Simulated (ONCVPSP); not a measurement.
## Pseudopotential generation for Cr (Z = 24): ONCV, PBE, scalar-relativistic.

The input file (ONCVPSP 4.0.1):

```
# ATOM AND REFERENCE CONFIGURATION
# atsym  z   nc   nv     iexc    psfile
  Cr 24.00    4    2        4      upf
#
#   n    l    f
    1    0    2.00
    2    0    2.00
    2    1    6.00
    3    0    2.00
    3    1    6.00
    3    2    5.00
#
# PSEUDOPOTENTIAL AND OPTIMIZATION
# lmax
    2
#
#   l,   rc,      ep,       ncon, nbas, qcut
    0    1.25    0.03    4    9    5.40
    1    1.55    0.00    3    7    8.10
    2    1.25    0.00    4    9   15.30
#
# LOCAL POTENTIAL
# lloc, lpopt,  rc(5),   dvloc0
    2    5    1.25    0.00
#
# VANDERBILT-KLEINMAN-BYLANDER PROJECTORs
# l, nproj, debl
    0    2    3.90
    1    3    1.90
    2    0    0.60
#
# MODEL CORE CHARGE
# icmod, fcfact, rcfact
    3    3.25    1.00
#
# LOG DERIVATIVE ANALYSIS
# epsh1, epsh2, depsh
   -3.00    5.00    0.02
#
# OUTPUT GRID
# rlmax, drl
    6.00    0.01
#
# TEST CONFIGURATIONS
# ncnf
    4
# nvcnf
#   n    l    f
    3
    3    1    6.00
    3    2    5.00
    4    0    1.00
#
    2
    3    1    6.00
    3    2    4.00
#
    2
    3    1    6.00
    3    2    3.00
#
    3
    3    1    6.00
    3    2    5.00
    4    0    0.50
#
```

Command:

```bash
oncvpsp.x < Cr.dat > Cr.out
```

Output (shortened: citation, most of the input echo, consistency checks and plot data are left out):

```
ONCVPSP  (Optimized Norm-Conservinng Vanderbilt PSeudopotential)
scalar-relativistic version 4.0.1

#   n    l    f        energy (Ha)
    1    0    2.00    -2.1638041E+02
    2    0    2.00    -2.4766300E+01
    2    1    6.00    -2.0855274E+01
    3    0    2.00    -2.9761028E+00
    3    1    6.00    -1.9284217E+00
    3    2    5.00    -3.6288425E-01

Reference configufation results
  iterations    30
  all-electron total energy (Ha)   -1.05027432D+03

Begin loop to  construct optimized pseudo wave functions
and semi-local pseudopoentials for all angular momenta

   Wellstate for l =  0  n =  5
     eigenvalue =   0.0300
     asymptotic potential =   0.5300
     half-point radius =  8.5125

   Wellstate for l =  0  n =  6
     eigenvalue =   3.9300
     asymptotic potential =   4.4300
     half-point radius =  2.8439

Calculating optimized projector #   1

 for l=   0

    Fraction of norm inside rc  0.017919
    Optimizing pswf for qcut=   5.40 a_B^-1,  ecut=  14.59 Ha
    Residual kinetic energy error=  1.70D-02 Ha
 ERROR pspot:  first pseudo wave function has node,          program will stop
 ERROR pspot: try changing psp parameters for this l
```

The run stopped because the optimised pseudo-wave of the first projector has a node, so the radial equation cannot be inverted for a potential.

The run took about 0.57 s on one core of a shared server CPU.
